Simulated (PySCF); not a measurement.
Input of a run (PBE0-D3(BJ)/def2-SVP geometry optimisation, gas phase (PySCF 2.14.0)), started from GFN2-xTB:
```
{"job": {"xc": "PBE0", "basis": "def2-SVP", "d3": "d3bj", "grid": 1, "kind": "geom"}, "charge": 1, "multiplicity": 1}
C     -0.929193     1.639207     0.229615
Se    -0.407968     0.010128    -0.667957
C     -1.868286    -1.114449    -0.086727
C      0.964175    -0.669075     0.576672
C      2.297627    -0.107552     0.102183
F      2.035195     1.156127    -0.385829
H     -1.814887     2.029702    -0.270721
H     -1.146812     1.435953     1.277128
H     -0.119359     2.360509     0.135824
H     -1.695801    -2.128443    -0.440846
H     -2.790377    -0.742376    -0.528634
H     -1.942755    -1.102681     0.998943
H      0.955792    -1.758947     0.555163
H      0.705526    -0.312175     1.576067
H      2.723942    -0.680416    -0.725968
H      3.025582    -0.006566     0.911159
```

Output (energies in Eh, forces in Eh/bohr):
```
step   0  E = -2658.52230145  max force = 0.008705
step   1  E = -2658.52498477  max force = 0.002357
step   2  E = -2658.52511162  max force = 0.001106
step   3  E = -2658.52516345  max force = 0.000472
step   4  E = -2658.52519623  max force = 0.000791
step   5  E = -2658.52524788  max force = 0.000925
step   6  E = -2658.52526106  max force = 0.000679
step   7  E = -2658.52527468  max force = 0.000297
optimisation converged
```

**Question.** Summarise the run.

**Answer.** The energy falls by 7.8 kJ/mol over 8 energy and gradient evaluations, the largest force component goes from 0.0087 to 3.0e-04 Eh/bohr, and the atoms move by 0.178 Å rms after alignment. The bond that changes most is Se2–C4 (ends: selenium bonded to 3 C; sp3 carbon bound to selenium), which shortens by 0.018 Å. Bonds longer at the end by more than 0.005 Å: 10 of 15; shorter: 3. Among the angles that change most is Se2–C4–C5, from 106.6° to 110.3°. Among the dihedrals that turn most is Se2–C4–C5–H16, from 153° to 172°. The energy never rose by more than 1e-6 Eh on the way. The first step brought 90 % of the lowering.

**Question.** What are the final bond lengths?

**Answer.** C1–Se2 1.929 Å, Se2–C3 1.930 Å, Se2–C4 1.955 Å, C4–C5 1.512 Å, C5–F6 1.371 Å, C1–H7 1.098 Å, C1–H8 1.098 Å, C1–H9 1.097 Å, C3–H10 1.098 Å, C3–H11 1.099 Å, C3–H12 1.098 Å, C4–H13 1.101 Å, C4–H14 1.100 Å, C5–H15 1.102 Å, C5–H16 1.102 Å. Numbering counts from 1 in the input's order; the species is `C([Se+](C)C)CF`.

The run used 152 basis functions and 51 SCF cycles in all. Cost: about 1.6 min of CPU time on one thread; the machine was shared, so the figure is rough.

PBE0-D3(BJ)/def2-SVP frequencies: not computed here.

One conformer stands for the species.
